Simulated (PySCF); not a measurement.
Compound: C₆H₁₂OS₂.
Atom-mapped SMILES: `[CH3:1][O:2][CH2:3][C@@H:4]1[CH2:5][CH2:6][S:7][S:8][CH2:9]1`

NICS = −σ at a ghost point: NICS(0) at the centroid of the ring atoms, NICS(1) 1 Å to either side along the normal of their mean plane, zz for the tensor component along that normal. Level: GIAO PBE0/pcSseg-1 (PySCF, non-relativistic, gas phase) on the GFN2-xTB geometry, one conformer.

Ring bond lengths (Å), with Mayer bond orders in brackets: C4–C5 1.537 (1.03), C5–C6 1.521 (1.01), C6–S7 1.830 (0.97), S7–S8 2.037 (1.01), S8–C9 1.829 (0.97), C9–C4 1.526 (1.01).

**Question.** Give the NICS values of each ring in ppm.

**Answer.** 
```
             ring                                               type  NICS(0)  NICS(1), two faces  NICS(1)zz, two faces  rms pucker (Å)  centre to ring atoms, mean (Å)
C4–C5–C6–S7–S8–C9  6-membered ring with 2 S; formal bonds all single     -2.1         -1.5 / -1.7             5.2 / 5.2            0.32                            1.62
```

**Question.** What do they say, and how far can they be read as aromaticity?

**Answer.** 
- C4–C5–C6–S7–S8–C9: mean NICS(1)zz 5.2 ppm, deshielded. C4, C5, C6, C9 have four or more neighbours; no verdict on aromaticity is drawn.

**Question.** What are the shieldings of the ring atoms and their hydrogens in the same run (means over atoms taken as equivalent)?

**Answer.** 
```
  atoms                 environment  σ isotropic (ppm)  principal values of the symmetric part, first atom (ppm)
     C4               sp3 CH carbon              150.6                                       136.7, 152.0, 163.0
     C5             ring CH2 carbon              156.3                                       140.7, 160.8, 167.5
     C6  sp3 carbon bound to sulfur              152.1                                       131.4, 152.2, 172.7
     S7            disulfide sulfur              441.1                                       294.1, 422.9, 606.3
     S8            disulfide sulfur              495.0                                       359.3, 430.5, 695.2
     C9  sp3 carbon bound to sulfur              142.6                                       125.2, 148.8, 153.8
H on C4            methine hydrogen              29.72                                          26.0, 27.2, 35.9
H on C5          methylene hydrogen              29.35                                          24.2, 28.6, 35.3
H on C5          methylene hydrogen              30.03                                          26.5, 28.1, 35.6
H on C6          methylene hydrogen              28.51                                          24.6, 28.2, 32.7
H on C6          methylene hydrogen              29.56                                          23.9, 27.2, 37.6
H on C9          methylene hydrogen              28.58                                          23.8, 27.5, 34.4
H on C9          methylene hydrogen              29.33                                          24.4, 27.4, 36.1
```

The PBE0/pcSseg-1 NMR shielding run behind this (21 atoms in its input) took 42 s (wall time) on one thread of Arm Neoverse V2, with a peak memory of 1 GiB. The machine was shared, so the time is rough.
